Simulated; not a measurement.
# Cost against result

Saddle point of C8H8O3Si, closed shell (C₄H₂O₃ (O=C1C=CC(=O)O1) + C₄H₆Si (C1=C[SiH2]C=C1) → C₈H₈O₃Si (O=C1OC(=O)C2C3C=CC([SiH2]3)C12); bonds formed: C1–C6, C4–C7), PBE0-D4/def2-TZVP structure:

| atom | x (Å) | y (Å) | z (Å) |
| --- | --- | --- | --- |
| C1 | -1.4261 | 0.1015 | -0.8167 |
| C2 | -0.6080 | 1.1823 | -1.1057 |
| C3 | 0.7589 | 0.8833 | -1.2780 |
| C4 | 1.1031 | -0.4516 | -1.1352 |
| Si5 | -0.4817 | -1.3933 | -1.4025 |
| C6 | -0.6624 | -0.4812 | 1.2396 |
| C7 | 0.6789 | -0.7749 | 1.0702 |
| C8 | 1.4441 | 0.4100 | 1.4912 |
| O9 | 2.6165 | 0.5774 | 1.6048 |
| O10 | 0.5334 | 1.4124 | 1.7762 |
| C11 | -0.7482 | 0.8899 | 1.7679 |
| O12 | -1.6840 | 1.5188 | 2.1475 |
| H13 | -2.4857 | 0.2382 | -0.6404 |
| H14 | -0.9565 | 2.2095 | -1.0716 |
| H15 | 1.4961 | 1.6730 | -1.3808 |
| H16 | 2.1337 | -0.7721 | -1.2222 |
| H17 | -0.7170 | -1.6351 | -2.8518 |
| H18 | -0.6640 | -2.6588 | -0.6512 |
| H19 | -1.4710 | -1.1787 | 1.3938 |
| H20 | 1.1400 | -1.7504 | 1.0647 |

Barriers are electronic and count from the start structure reached by relaxing down the imaginary mode.

Computed with an electronic-structure code (basis: as named in each row); correlated methods freeze the cores. B3LYP uses VWN-RPA correlation. Extrapolation: Hartree–Fock as exp(−7.88 √X), correlation as X^−2.97.

Times are rough, for one single point on 4 threads of a shared host (AMD EPYC 7R13), with one NVIDIA H100 (or a share of it) where marked.

The estimate by CCSD(T) at an estimated basis limit (MP2 extrapolated from triple and quadruple zeta, plus CCSD(T) − MP2 in triple zeta) is 54.6 kJ/mol.

```tsv
method	basis	time (s)	barrier (kJ/mol)	method less estimate
HF	STO-3G	under 1	140.2	85.7
PBE-D4	STO-3G	1	11.8	-42.8
SPW92	def2-SVP	2	-12.3	-66.8
PBE0-D4	def2-TZVPP	3 (H100)	35.6	-18.9
BHLYP-D4	def2-TZVPP	3 (H100)	72.8	18.2
B3LYP-D4	6-31G	3	49.1	-5.5
PBE-D4	def2-TZVPP	3 (H100)	24.3	-30.2
r2SCAN-D4	def2-TZVPP	3 (H100)	32.4	-22.2
PBE-D4	def2-SVP	3	21.0	-33.6
SPW92	def2-TZVPP	3 (H100)	-5.7	-60.3
BLYP-D4	def2-TZVPP	3 (H100)	41.1	-13.5
CAM-B3LYP-D4	def2-TZVPP	3 (H100)	66.3	11.7
B3LYP-D4	def2-TZVPP	4 (H100)	52.8	-1.8
r2SCAN0-D4	def2-TZVPP	4 (H100)	41.5	-13.1
PBE0-D4	def2-SVP	4	31.6	-23.0
B2PLYP	def2-TZVPP	5 (H100)	53.7	-0.9
B97M-V	def2-TZVPP	6 (H100)	54.8	0.3
wB97M-V	def2-TZVPP	6 (H100)	58.6	4.0
PBE-QIDH	def2-TZVPP	6 (H100)	34.0	-20.5
RPA on PBE	def2-TZVPP	6 (H100)	52.5	-2.0
wB97X-V	def2-TZVPP	6 (H100)	63.5	8.9
CCSD(T)	def2-SVP	6 (H100)	58.8	4.2
MP2	def2-QZVPP	10 (H100)	11.4	-43.2
wB97M-V	def2-SVP	14	54.3	-0.3
CCSD(T)	def2-TZVPP	47 (H100)	54.0	-0.6
```

All methods are single points on the PBE0-D4 structures; a negative value means that the method puts the saddle structure below the start.

T1 diagnostic: at most 0.016. The restricted Hartree–Fock reference is unstable towards an unrestricted one at one or more of these structures.
